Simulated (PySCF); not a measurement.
Intended: CH2OH (hydroxymethyl radical), doublet, geometry from GFN2-xTB, HF/3-21G (PySCF).

PySCF was given this input:
```python
from pyscf import gto, scf

mol = gto.Mole()
mol.atom = '''
C     0.68555475    0.02506030   -0.03326015
O    -0.67125356   -0.12186477   -0.00544343
H    -1.09819889    0.73923507   -0.05875489
H     1,12820553    0.97457786    0.20251259
H     1.22669342   -0.88925661    0.09935069
'''
mol.basis = '3-21g'
mol.charge = 0
mol.spin = 1
mol.verbose = 4
mol.build()

mf = scf.UHF(mol)
mf.kernel()
mf.analyze()
```

It wrote (shortened):

```
spin_pop of  2 H 2s        0.00093
spin_pop of  3 H 1s       -0.00001
spin_pop of  3 H 2s        0.00001
spin_pop of  4 H 1s        0.00409
spin_pop of  4 H 2s        0.00175
 ** Mulliken Spin Density (per atom)  **
spin density of  0 C =      1.19251
spin density of  1 O =     -0.20356
spin density of  2 H =      0.00521
spin density of  3 H =      0.00000
spin density of  4 H =      0.00584
 ** Mulliken pop alpha/beta on meta-lowdin orthogonal AOs **
 ** Mulliken pop       alpha | beta **
pop of  0 C 1s        0.99992 | 0.99993
pop of  0 C 2s        0.73982 | 0.47463
pop of  0 C 3s        0.00412 | 0.00072
pop of  0 C 2px       0.40306 | 0.33226
pop of  0 C 2py       0.74988 | 0.15690
pop of  0 C 2pz       0.34568 | 0.08535
pop of  0 C 3px       0.00533 | 0.00519
pop of  0 C 3py       0.00081 | 0.00156
pop of  0 C 3pz       0.00059 | 0.00017
pop of  1 O 1s        0.99991 | 0.99991
pop of  1 O 2s        0.80666 | 0.81291
pop of  1 O 3s        0.00085 | 0.00067
pop of  1 O 2px       0.69859 | 0.70021
pop of  1 O 2py       0.80971 | 0.76875
pop of  1 O 2pz       0.67812 | 0.91557
pop of  1 O 3px       0.00074 | 0.00056
pop of  1 O 3py       0.00061 | 0.00030
pop of  1 O 3pz       0.00024 | 0.00013
pop of  2 H 1s        0.31932 | 0.31503
pop of  2 H 2s        0.00758 | 0.00666
pop of  3 H 1s        0.97842 | 0.97843
pop of  3 H 2s        0.02158 | 0.02157
pop of  4 H 1s        0.42011 | 0.41602
pop of  4 H 2s        0.00835 | 0.00659
In total             9.00000 | 8.00000
 ** Mulliken atomic charges   ( Nelec_alpha | Nelec_beta ) **
charge of  0C =      0.69408  (     3.24921      2.05671 )
charge of  1O =     -0.19442  (     3.99543      4.19899 )
charge of  2H =      0.35141  (     0.32690      0.32169 )
charge of  3H =     -1.00000  (     1.00000      1.00000 )
charge of  4H =      0.14893  (     0.42845      0.42261 )
Dipole moment(X, Y, Z, Debye): -2.81032, -61579737.92357, -4.79987
```

**Question.** Find the mistake and give the fix.

**Answer.** A coordinate of the fourth atom (`3 H` in the output, which counts from 0) has a decimal comma. The run doesn't converge: `SCF not converged.`. Mend: use a decimal point.
```diff
 mol.atom = '''
-C     0.68555475    0.02506030   -0.03326015
-O    -0.67125356   -0.12186477   -0.00544343
-H    -1.09819889    0.73923507   -0.05875489
-H     1,12820553    0.97457786    0.20251259
-H     1.22669342   -0.88925661    0.09935069
+    C     0.685555    0.025060   -0.033260
+    O    -0.671254   -0.121865   -0.005443
+    H    -1.098199    0.739235   -0.058755
+    H     1.128206    0.974578    0.202513
+    H     1.226693   -0.889257    0.099351
 '''
```
The mended run converges to -113.77264 Eh.
